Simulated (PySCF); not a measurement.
Where the electron goes

Compound: C₃H₉NSi.
Numbering: `[CH3:1]/[CH:2]=[N:3]/[SiH2:4][CH3:5]` (hydrogens: H6, H7, H8 on C1; H9 on C2; H10, H11 on Si4; H12, H13, H14 on C5)

Cartesian coordinates in Å at the GFN2-xTB level; atoms count from 1:
```
atom  x, y, z in Å
C1     2.631    0.288    0.040
C2     1.382   -0.092    0.757
N3     0.312   -0.322    0.153
Si4   -1.272   -0.793    0.621
C5    -2.422    0.538   -0.087
H6     3.389   -0.478    0.203
H7     2.441    0.389   -1.024
H8     3.017    1.224    0.440
H9     1.482   -0.156    1.851
H10   -1.527   -0.946    2.064
H11   -1.448   -2.080   -0.055
H12   -2.291    0.632   -1.160
H13   -2.237    1.513    0.355
H14   -3.460    0.282    0.101
```

Level of theory: TDDFT wB97X-D/def2-SVPD, vertical, gas phase, core orbitals frozen in the response in PySCF.

Frontier orbitals with the atoms that hold most of them (Löwdin shares over 4%, at most four atoms; ? is withheld):

| orbital | ε (eV) | atoms |
| --- | --- | --- |
| HOMO-3 | -11.83 | N3 23%, Si4 17%, C5 15%, C2 12% |
| HOMO-2 | -11.03 | Si4 31%, H10 19%, C5 17%, H11 11% |
| HOMO-1 | -10.26 | ? |
| HOMO | -8.67 | N3 57%, C2 14%, Si4 10%, C1 7% |
| LUMO | 1.39 | ? |
| LUMO+1 | 2.39 | Si4 27%, C2 18%, C1 15%, H9 8% |
| LUMO+2 | 2.58 | Si4 26%, C5 24%, H14 9%, H10 9% |

Task: Give the leading atoms of the HOMO-1.

Result: N3 (bonded to C and Si) 22%; C5 (bonded to Si and 3 H) 21%; Si4 (bonded to C, N and 2 H) 16%; C2 (bonded to C, N and H) 14%. By element: carbon 35% or more, nitrogen 22%, silicon 16%.

Task: Which atoms hold the LUMO, and with what shares?

Result: C2 (bonded to C, N and H) 37%; N3 (bonded to C and Si) 30%; Si4 (bonded to C, N and 2 H) 7%; C1 (bonded to C and 3 H) 7%. By element: carbon 44% or more, nitrogen 30%, silicon 7%.

Task: The HOMO–LUMO gap is 10.06 eV. Where does the response calculation put the lowest singlet, and from which orbitals?

Result: S1 is at 4.33 eV (f = 0.0003), 5.73 eV below the gap, made of HOMO→LUMO (96%). 

Task: One configuration dominates each of S1, S2, S4 and S7. Which, and how do the shares of the two leading atoms of either orbital change from the occupied to the empty one?

Result: 
- S1 (4.33 eV, f 0.0003), HOMO→LUMO (96%): N3 57% → 30%, C2 14% → 37%
- S2 (6.65 eV, f 0.045), HOMO→LUMO+1 (83%): N3 57% → at most 8%, C2 14% → 18%, Si4 10% → 27%
- S4 (7.58 eV, f 0.397), HOMO-1→LUMO (80%): N3 22% → 30%, C5 21% → at most 8%, C2 14% → 37%
- S7 (8.04 eV, f 0.078), HOMO-2→LUMO (72%): Si4 31% → 7%, H10 19% → at most 8%, C2 at most 12% → 37%, N3 at most 12% → 30%

Löwdin shares depend on the basis, the more so with diffuse functions.

One conformer stands for the species.

The TDDFT wB97X-D/def2-SVPD run behind this (14 atoms in its input) took 40 s of wall time on one thread of Arm Neoverse N1, with a peak memory of 0.8 GiB. The host was shared with other jobs, which can slow a run.
